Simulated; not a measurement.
Input (RI-MP2/aug-cc-pVTZ):
A basis named .json is the Basis Set Exchange file of that set.

Input:
```yaml
crystal:
  periodic: [false, false, false]
  atoms:
    - {symbol: N, position_ang: [-0.00000000, -0.00000000, -2.37005482]}
    - {symbol: N, position_ang: [-0.00000000, -0.00000000, -1.28238829]}
    - {symbol: H, position_ang: [0.00000000, 0.00000000, 0.00000000]}
    - {symbol: N, position_ang: [0.00000000, 0.00000000, 1.28238829]}
    - {symbol: N, position_ang: [0.00000000, 0.00000000, 2.37005482]}
basis:
  gaussian:
    orbitals: aug-cc-pVTZ
    fitting: {mean_field: def2-universal-jkfit, correlation: aug-cc-pVTZ-RIFIT.json}
total_charge: 2
magnetization: {spin_polarized: true, initial_magnetization: 1}
correlation: {method: mp2, electrons: outside_noble_gas}
```

End of the output:

```
integrals: 0.15 GiB planned
326 factors; integrals over basis functions are off by at most 8.2e-1 eV
470 factors; integrals over basis functions are off by at most 6.8e-1 eV
mean field: 0.49 GiB planned
mean field evaluation 1: about -5911.6600 eV, gradient 2.3e1 eV
mean field evaluation 2: about -5912.7190 eV, gradient 1.6e1 eV
mean field evaluation 4: about -5913.6076 eV, gradient 1.3e0 eV
mean field evaluation 8: about -5913.6315 eV, gradient 2.7e-1 eV
mean field evaluation 16: about -5915.3739 eV, gradient 5.4e-1 eV
mean field evaluation 32: about -5912.8619 eV, gradient 7.9e0 eV
mean field evaluation 64: about -5913.5743 eV, gradient 9.6e-7 eV
mean field evaluation 96: about -5914.6725 eV, gradient 2.9e0 eV
mean field evaluation 128: about -5915.3863 eV, gradient 9.1e-2 eV
mean field evaluation 160: about -5913.8199 eV, gradient 8.6e-3 eV
mean field evaluation 192: about -5913.7315 eV, gradient 9.2e0 eV
mean field -5915.38649755 eV, -217.3864441922 hartree, gradient 1.3e-6 eV, S^2 1.270791; 20 other end points of the search recorded, 0 dependent functions left out
4 core orbitals not correlated
reference -5915.38649755 eV, -217.3864441922 hartree; 10, 9 occupied and 193, 194 virtual orbitals, 470 factors
second order -18.23022458 eV of doubles, -0.00000000 eV of singles
Total energy: -5933.61672213 eV, -218.0563925884 hartree
```

This state (charge 2, doublet) is run at the relaxed geometry of the species with charge 1 and multiplicity 1.

The determinant is spin-contaminated: <S^2> is 1.27 against 0.75 for a pure state.
